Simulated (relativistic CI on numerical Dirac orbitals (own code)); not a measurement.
# Og VII: q coefficients and field-shift factors

These numbers are calculated, not measured: Dirac-Coulomb-Breit CI, orbitals from a KLI potential per configuration, derivatives by finite differences, unscaled Slater integrals, QED left out (own radial code, finite nucleus).

CI space (outside the closed core [Rn] 5f14): 6d10 7s2, 6d10 7s 7p, 6d10 7s 7d, 6d9 7s2 6f, 6d9 7s2 7p, 6d10 7s 7f, 6d10 7p2, 6d9 6f 7p2, 6d9 7p3. Double excitations out of closed p, d and f shells are left out; levels of such configurations are missing from the list, as are those of other unlisted configurations, and high levels can miss mixing partners.

With x = (α/α₀)² − 1 an excitation energy changes as ω = ω₀ + qx; K = 2q/ω₀ is the relative enhancement. Terms are leading LS components, so labels can repeat. The field-shift factor is F = δν/δ⟨r²⟩ for the transition from the lowest level.

Lowest level 6d10 7s2 1S_0.

```csv
Level,ω₀ (cm⁻¹),q (cm⁻¹),K,F (GHz/fm²)
6d10 7s 7p 3P°_0,96201,60680,1.26,-2740
6d10 7s 7p 3P°_1,106849,64300,1.2,-2730
6d9 7s2 7p 3P°_2,181192,-347300,-3.83,1130
6d9 7s2 7p 3F°_3,186721,-366200,-3.92,1280
6d10 7s 7p 3P°_2,226601,294800,2.6,-3400
6d9 7s2 7p 3F°_2,237061,-308900,-2.61,1320
6d10 7s 7p 1P°_1,238096,185300,1.56,-2590
6d9 7s2 7p 3D°_1,251850,-167400,-1.33,436
6d10 7p2 3P_0,253684,143700,1.13,-5520
6d9 7s2 7p 3F°_4,312238,-85840,-0.55,325
6d9 7s2 7p 1D°_2,316625,-83990,-0.531,305
6d9 7s2 7p 1P°_1,318628,-80660,-0.506,305
6d9 7s2 7p 3D°_3,321292,-85090,-0.53,327
6d10 7p2 1D_2,359563,395000,2.2,-5540
6d9 7s2 7p 3P°_0,361912,-44800,-0.248,457
6d10 7p2 3P_1,363301,403000,2.22,-6240
6d9 7s2 7p 3F°_3,369586,-45090,-0.244,468
6d9 7s2 7p 3D°_1,370052,-45320,-0.245,462
6d10 7s 7d 3D_1,372579,349400,1.88,-3700
6d10 7s 7d 3D_2,374274,342700,1.83,-3570
6d9 7s2 7p 3D°_2,374431,-45150,-0.241,468
6d10 7s 7d 3D_3,383610,353600,1.84,-3500
6d10 7s 7d 1D_2,395547,362700,1.83,-4300
```

At this charge configurations can still be misplaced by up to about 7 % of their energy. Levels and lines within the n = 5 or 6 shells can be off by up to 10 % or somewhat more, and those that change n by about 2 %, since core polarisation is missing.
